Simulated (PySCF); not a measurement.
All of these have the formula C4H4O3Si. Computed, not measured: TDDFT CAM-B3LYP/def2-SVPD, vertical, gas phase, core orbitals frozen in the response (PySCF 2.14.0, density-fitted response routines). Geometries: GFN2-xTB; one conformer of each isolated species. Triplets are in the Tamm–Dancoff approximation.

A. `O=C(O)C1=C[SiH2]C1=O`
B. `O=COC1=C[SiH2]C1=O`
C. `O=C=C1CC(=O)[SiH2]O1`

Lowest singlet levels (six at most, fewer where fewer were computed) with oscillator strengths:

1. 370 nm (f 0.001); 226 nm (f 0.004); 219 nm (f 0.001); 218 nm (f 0.037); 201 nm (f 0.138); 196 nm (f 0.001); T1 2.82 eV
2. 398 nm (f 0.000); 289 nm (f 0.002); 245 nm (f 0.000); 223 nm (f 0.001); 210 nm (f 0.003); 205 nm (f 0.237); T1 2.68 eV
3. 496 nm (f 0.000); 372 nm (f 0.001); 296 nm (f 0.004); 233 nm (f 0.001); 227 nm (f 0.026); 209 nm (f 0.003); T1 2.07 eV

**Question.** Match each spectrum to its molecule.

**Answer.** 1 = B, 2 = A, 3 = C.
- A: S1 at 3.11 eV, HOMO→LUMO (80%), HOMO→LUMO+1 (18%); Löwdin shares by element: HOMO oxygen 45% or more, carbon 28% or more, silicon 14%; LUMO carbon 63% or more, oxygen 8% or more (atoms not listed hold the other 29%); HOMO -8.38 and LUMO -1.40 eV; point group Cs, 2 of its 6 listed states under f = 0.0005.
- B: S1 at 3.35 eV, HOMO→LUMO (89%), HOMO→LUMO+1 (8%); Löwdin shares by element: HOMO oxygen 49% or more, carbon 28% or more, silicon 14%; LUMO carbon 62% or more, oxygen 19% or more (atoms not listed hold the other 20%); HOMO -8.57 and LUMO -0.93 eV.
- C: S1 at 2.50 eV, HOMO→LUMO+1 (95%); Löwdin shares by element: HOMO carbon 50% or more, oxygen 39% or more; LUMO carbon 46% or more, oxygen 29% or more, silicon 11%; HOMO -7.71 and LUMO -0.69 eV; point group Cs, 1 of its 6 listed states under f = 0.0005.

Run times: 3 timed runs behind this (TDDFT CAM-B3LYP/def2-SVPD; inputs of 12 atoms) took 39 s to 1.7 min of wall time each, on one thread of various Arm Neoverse and Intel Xeon processors. The hosts were shared, so the times are rough.
